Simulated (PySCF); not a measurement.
diboron dicarbonyl (C2B2O2), SMILES C([B-]#[B-]C#[O+])#[O+]. Heavy atoms are numbered as in [O+:1]#[C:2][B-:3]#[B-:4][C:5]#[O+:6].

Geometry optimised at PBE0-D3(BJ)/def2-SVP.

Calculation: B3LYP/def2-TZVP in PySCF.

ESP charges are fitted to the potential on shells at 1.4 to 2.0 van der Waals radii. Atomic charges (e), one atom of each kind:

```tsv
atom	ESP fit	meta-Löwdin	IAO	Mulliken	Löwdin
O1	-0.25	-0.18	-0.19	-0.07	0.31
C2	0.58	0.42	0.40	0.35	0.00
B3	-0.34	-0.24	-0.21	-0.28	-0.31
```

Computed Mayer and Wiberg (Löwdin basis) orders of the bonds:
| bond | Mayer | Wiberg |
|---|---|---|
| O1–C2 | 2.21 | 2.88 |
| C2–B3 | 1.40 | 1.50 |
| B3–B4 | 1.86 | 1.90 |
| B4–C5 | 1.40 | 1.50 |
| C5–O6 | 2.21 | 2.88 |
